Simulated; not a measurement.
The same path of H2O + H4O2Si (10 atoms, charge 0, multiplicity 1) was run twice with different band settings. Lost on the way: Si1–H2, O8–H10. Made: Si1–O8, H2–H10.

These are results of RKS r2SCAN-D4/def2-SVP, not measurements.

Relaxed end points:

```xyz
10
Properties=species:S:1:pos:R:3
Si -0.324 -0.275 0.082
H -0.523 -0.299 1.544
O 1.322 -0.169 -0.245
H 1.647 -0.720 -0.967
O -1.206 0.998 -0.494
H -1.274 1.107 -1.449
H -0.771 -1.553 -0.561
O 1.426 2.003 1.438
H 1.773 1.439 0.728
H 1.572 1.454 2.220
```

```xyz
10
Properties=species:S:1:pos:R:3
Si 0.558 -0.350 -0.205
H -0.893 2.257 2.450
O 1.708 -0.385 -1.392
H 1.409 -0.106 -2.266
O -0.558 0.760 -0.735
H -1.341 0.896 -0.188
H -0.070 -1.662 0.068
O 1.286 0.063 1.223
H 1.944 0.768 1.167
H -0.402 1.746 2.174
```

Common settings: movable images 5; climbing image yes; spring 5.0 eV/Å²; optimiser quadratic models (default); start path through a guess of the saddle point; iteration limit 60; end points relaxed.

| run | force threshold |
| --- | --- |
| 1 | 0.05 eV/Å |
| 2 | 0.2 eV/Å |

(1) What does each run give, and how far can it be trusted?

## Answers

(1) Run 1: converged after 27 iterations, highest image 1.298 eV above the first end. Neighbouring images differ by up to 1.7 eV, so the band resolves the path poorly. A vibrational analysis at the climbing image gives 2 clearly imaginary modes (1028i, 41i cm⁻¹): a point of higher order. A lower path may pass nearby, or the ends, which weren't checked, may share the extra mode.
Run 2: converged after 14 iterations, highest image 1.305 eV above the first end. The threshold of 0.2 eV/Å is loose, so the images may lie well off the minimum-energy path. Neighbouring images differ by up to 1.8 eV, so the band resolves the path poorly. The order of the point at the top wasn't checked.
The orbitals stay closed-shell, which can raise the energy where a bond breaks towards radicals; this wasn't checked here.

Wall times: r2SCAN-D4/def2-SVP relaxation (2 runs, 10 atoms), 58 s each; r2SCAN-D4/def2-SVP vibrational analysis, 87 s; r2SCAN-D4/def2-SVP path search (2 runs, 10 atoms), 3 to 5.6 min each. They ran on 2 threads of Arm Neoverse V1. Launch command: `dft run input.yaml --threads 2 --pin off --max-ram 3072MiB --backend cpu --events-out ev --progress --plain --runs-dir out`. The times give a sense of scale, and aren't a controlled comparison. The hosts were shared with other jobs. The program was a development build.
